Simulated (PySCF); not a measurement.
# Removing the step error of a finite difference

System: H2F2GeO2, singlet, geometry from GFN2-xTB. Level: PBE/6-31G, polarisability run with PySCF. Sums are taken with unrounded values, so a last digit can differ.

Second differences of the energy in a field along z gave a polarisability along z of 21.900 bohr³ at step 0.005 and 21.956 bohr³ at step 0.02 (atomic units).

Question: Extrapolate to zero step.

Answer: The leading error of a symmetric difference goes as h², so A(h) = A0 + c h². Then c = (21.956 - (21.900))/(0.02² - 0.005²) = 148 (atomic units) and A0 = 21.900 - c × 0.005² = 21.897 bohr³. The analytic value from the same program and level is 21.897 bohr³: the smaller step missed it by 0.004, the extrapolation by 0.000.
